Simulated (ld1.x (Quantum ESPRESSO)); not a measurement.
## PBE TM dataset for uranium (U), scalar-relativistic all-electron reference.

```
Element                 : uranium
Generator               : ld1.x (Quantum ESPRESSO) 7.5
Type                    : norm-conserving Troullier–Martins (Kleinman–Bylander form)
Functional              : PBE
Relativity              : scalar-relativistic
Frozen core             : [Xe] 4f14 5d10
Valence charge          : 14
Reference configuration : 5f3 6s2 6p6 6d1 7s2 7p0
Partial waves           : 6s (bound): rc 1.85 bohr; 6d (bound): rc 3.40 bohr; 5f (bound): rc 1.55 bohr; 6p (bound): rc 2.30 bohr
Local potential         : the p channel
Core correction         : Bessel-smoothed model core inside 1.35 bohr
```

Occupied shells without a wave of their own: 7s. They enter only through the test configuration that unscreens the potential, and ld1.x also counts them in the model core charge.

All-electron outer shells of the reference configuration (PBE, scalar-relativistic, ld1.x):

```json
{"shell": "5p", "level (eV)": "-207.22", "outermost node (bohr)": "0.41", "outermost maximum (bohr)": "0.71"}
{"shell": "5d", "level (eV)": "-98.98", "outermost node (bohr)": "0.43", "outermost maximum (bohr)": "0.80"}
{"shell": "6s", "level (eV)": "-47.86", "outermost node (bohr)": "0.78", "outermost maximum (bohr)": "1.35"}
{"shell": "6p", "level (eV)": "-23.24", "outermost node (bohr)": "0.89", "outermost maximum (bohr)": "1.61"}
{"shell": "7s", "level (eV)": "-4.23", "outermost node (bohr)": "1.75", "outermost maximum (bohr)": "3.50"}
{"shell": "5f", "level (eV)": "-3.34", "outermost node (bohr)": "0.44", "outermost maximum (bohr)": "1.05"}
{"shell": "6d", "level (eV)": "-2.33", "outermost node (bohr)": "1.07", "outermost maximum (bohr)": "2.41"}
{"shell": "7p", "level (eV)": "-1.15", "outermost node (bohr)": "2.22", "outermost maximum (bohr)": "4.97"}
```

Q: Estimate the cutoffs (Ry, on a coarse ladder) from which the occupation-weighted sum of valence levels, in a spherical-Bessel basis at the reference potential, stays within 10 and 1 mRy of its value at 400 Ry.

A: 100 Ry and 110 Ry.

Q: What does a ghost test show?

A: No extra level below or beside the all-electron valence levels (s, d, f, p tested).

Q: Which valence shell sets the plane-wave cutoff?

A: 5f: its level needs 110 Ry to come within 1 mRy, against 70 Ry for 6s.

Q: Tests: 5f3 6s2 6p6 6d1 7s1 7p0; 5f3 6s2 6p6 6d1 7s0 7p0; 5f3 6s2 6p6 6d0 7s0 7p0; 5f3 6s2 6p5 6d1 7s2 7p0; 5f3 6s1 6p6 6d1 7s2 7p0; 5f3 6s2 6p6 6d1 7s1.5 7p0; 5f3 6s2 6p6 6d0 7s2 7p0. Which has the largest error in its energy relative to the reference configuration, and how large is it?

A: 5f3 6s2 6p6 6d0 7s0 7p0, with -2966 meV (all-electron minus pseudo) on +36.90 eV.

ld1.x takes every shell without a wave as core, so the model core holds the 7s electrons as well and exchange and correlation see them twice. This cancels in the reference configuration, but the file is broken for other ones, and its errors say nothing about a proper core correction.

Timing: the calculation behind this took 2.1 s on one thread (processor not recorded).
